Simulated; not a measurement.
Cu(PH3)(OMe) (CH6CuOP) was relaxed with PBE0-D4 (def2-SVP) in these states: charge +1 doublet, neutral singlet. The geometries follow in no particular order.

A:

```xyz
10

Cu    0.263   -0.409    0.096
P     2.291   -1.225   -0.408
H     3.050   -0.518   -1.369
H     2.332   -2.538   -0.933
H     3.216   -1.325    0.657
O    -1.420    0.176    0.572
C    -2.221    1.253    0.358
H    -2.519    1.662    1.351
H    -3.195    0.885   -0.038
H    -1.796    2.039   -0.286
```

B:

```tsv
atom	x (Å)	y (Å)	z (Å)
Cu1	0.149	-0.014	0.524
P2	0.247	-1.881	1.582
H3	-0.872	-2.754	1.544
H4	0.455	-1.897	2.987
H5	1.239	-2.834	1.231
O6	0.086	1.569	-0.289
C7	-0.247	1.868	-1.584
H8	0.424	1.411	-2.350
H9	-0.198	2.965	-1.766
H10	-1.282	1.566	-1.877
```

Question: Judge from the bond lengths which geometry belongs to which state (an estimate).

Answer: A is the charge +1 doublet (Cu1–P2 2.243 Å, Cu1–O6 1.844 Å, C7–H10 1.101 Å); B is the neutral singlet (Cu1–P2 2.147 Å, Cu1–O6 1.781 Å, C7–H10 1.116 Å).

Of two timed runs behind this (PBE0-D4/def2-SVP relaxation; inputs of 10 atoms), the shorter took 25 s of wall time and the longer 3 min, on 4 threads of AMD EPYC 7571. The hosts were shared, so the times are rough. The program was a development build.
